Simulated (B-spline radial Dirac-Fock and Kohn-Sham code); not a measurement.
Ionisation cross sections of F⁺ by electron impact

System: fluorine as F⁺, [He] 2s2 2p4.

Model: the relativistic binary-encounter-Bethe (RBEB) model with Dirac-Fock orbital kinetic energies; direct ionisation only. Program: a radial B-spline solver. For shells bound by less than 100 eV the term U + B of the denominator is divided by n when n is 3 or more, and by 2 for n = 1, 2 in singly charged ions. Excitation-autoionisation and multiple ionisation are left out; it is a semi-empirical estimate, least reliable for totals near the maximum.

Orbital inputs (open shells are filled statistically over j, and the NIST value is set on the highest orbital of the configuration average):

```csv
subshell,N,B (eV),source of B,U (eV)
1s,2,739.7,Dirac-Fock −ε,1017.5
2s,2,59.97,Dirac-Fock −ε,120.7
2p1/2,1.33,35.05,NIST ionisation energy + computed splitting,105.0
2p3/2,2.67,34.97,NIST ionisation energy,104.7
```

Q: What cross sections does the model give, and where is the maximum?

A: On this grid the total peaks at 150 eV with 0.465 × 10⁻¹⁶ cm², about 4.3 times the lowest threshold.

| T (eV) | total (b) | K shell (b) | L shell (b) |
| --- | --- | --- | --- |
| 40 | 5.31e+06 | – | 5.31e+06 |
| 50 | 1.52e+07 | – | 1.52e+07 |
| 70 | 2.94e+07 | – | 2.94e+07 |
| 100 | 4.10e+07 | – | 4.10e+07 |
| 150 | 4.65e+07 | – | 4.65e+07 |
| 200 | 4.62e+07 | – | 4.62e+07 |
| 300 | 4.19e+07 | – | 4.19e+07 |
| 500 | 3.34e+07 | – | 3.34e+07 |
| 1000 | 2.20e+07 | 12800 | 2.20e+07 |
| 2000 | 1.34e+07 | 37100 | 1.33e+07 |
| 3000 | 9.79e+06 | 42100 | 9.75e+06 |
| 5000 | 6.51e+06 | 40400 | 6.47e+06 |
| 10000 | 3.69e+06 | 31100 | 3.66e+06 |
| 15000 | 2.64e+06 | 25000 | 2.62e+06 |
| 20000 | 2.09e+06 | 21000 | 2.07e+06 |
| 30000 | 1.50e+06 | 16200 | 1.49e+06 |
| 50000 | 1.01e+06 | 11500 | 994000 |
| 100000 | 609000 | 7400 | 602000 |
| 200000 | 403000 | 5090 | 398000 |
| 300000 | 335000 | 4310 | 330000 |
| 1e+06 | 257000 | 3470 | 254000 |
